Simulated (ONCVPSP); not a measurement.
**Configuration tests for nitrogen (N) (ONCV)**

ONCVPSP 4.0.1 input, shortened (lines: element, Z, core and valence counts, functional; n l f; lmax; l rc ep ncon nbas qcut; lloc lpopt rc5 dvloc0; l nproj debl; icmod fcfact rcfact), PBEsol, scalar-relativistic:

```
  N 7.00    1    2  -116133      upf
    1    0    2.00
    2    0    2.00
    2    1    3.00
    2
    0    0.75    0.00    4    8    9.80
    1    1.25    0.00    4    8    6.70
    2    1.30    0.02    5    9    8.40
    4    5    0.55   -1.00
    0    2    1.50
    1    2    2.30
    2    2    0.50
    0    0.00    0.00
```

Energies are relative to the spin-unpolarised reference configuration 2s2 2p3; without spin polarisation the order of configurations can differ from experiment. Not all tests gave a result: 1 of 4 tests not solved or not reliable.

| valence configuration | charge | ΔE all-electron (eV) | error AE − PS (meV) |
| --- | --- | --- | --- |
| 2s2 2p2 | +1 | 13.521 | +12 |
| 2s2 2p1 | +2 | 42.258 | +115 |
| 2s2 2p0 | +3 | 89.143 | +525 |

Levels in the configuration 2s2 2p2:

| level | all-electron (eV) | pseudo (eV) |
| --- | --- | --- |
| 2s | -32.305 | -32.300 |
| 2p | -20.598 | -20.562 |

Note: ghosts flagged at negative energy: s at -264.4 eV, d at -9.2 eV; no localised positive-energy state flagged. A true bound ghost makes a file unfit for plane-wave use.

The ONCVPSP run behind this needed 2.8 s of wall time on one thread (processor not recorded).
